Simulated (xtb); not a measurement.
Species: CH3FSi, SMILES `C=[SiH]F` (charge 0, multiplicity 1).

Task: Give a relaxed geometry from GFN2-xTB (xtb).

Result: One answer among several that fit: the end point of this relaxation (other conformers can exist; outside a Z-matrix the atoms follow the SMILES, hydrogens last).
Cartesian coordinates (Å) in one orientation:
```xyz
6

C     -0.994    -0.080     0.080
Si     0.742    -0.052    -0.086
F      1.594     1.296     0.154
H     -1.572    -0.971    -0.078
H     -1.553     0.801     0.347
H      1.783    -0.993    -0.417
```
